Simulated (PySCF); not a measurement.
**How methods differ on the ionisation energy of At⁶⁴⁺**

At⁶⁴⁺ [Ar] 3d3 (4F) → At⁶⁵⁺ [Ar] 3d2 (3F), as a difference of total energies. All numbers are calculated (PySCF 2.14, the spin-free X2C one-electron Hamiltonian (Gaussian nucleus), in an uncontracted even-tempered set (17 s from 18 bohr⁻², ratio 2.5; 13 p from 24 bohr⁻², ratio 2.5; 7 d from 24 bohr⁻², ratio 2.5; 4 f from 87 bohr⁻², ratio 2.7; 3 g from 130 bohr⁻², ratio 2.7)). Correlated levels: outer shells: [Ne] frozen; virtual orbitals above 40 to 60 times the deepest correlated orbital energy dropped. The calculations carry no spin-orbit coupling.

```
                method  ionisation energy (eV)
                   UHF                  7165.0
                   LDA                  7162.6
                   PBE                  7163.1
                r2SCAN                  7166.1
                PBEsol                  7162.5
             BHandHLYP                  7165.0
SCS-MP2 (outer shells)                  7164.7
```

Question: Estimate what PBE0 gives.

Answer: 7164.0 eV, closest to SCS-MP2 (outer shells) among the rows shown.

Question: Estimate what MP2 (outer shells) gives.

Answer: 7165.0 eV, closest to BHandHLYP among the rows shown.

Spin-orbit coupling is strong in these open shells (close to jj coupling). The scalar numbers leave it out and a first-order estimate fails, so it can dominate the gap to the real levels.

Breit and QED terms and the two-electron picture change are absent.

For comparison: 7230 ± 24 eV (theoretical estimate listed by NIST; NIST Atomic Spectra Database, ionization energies).
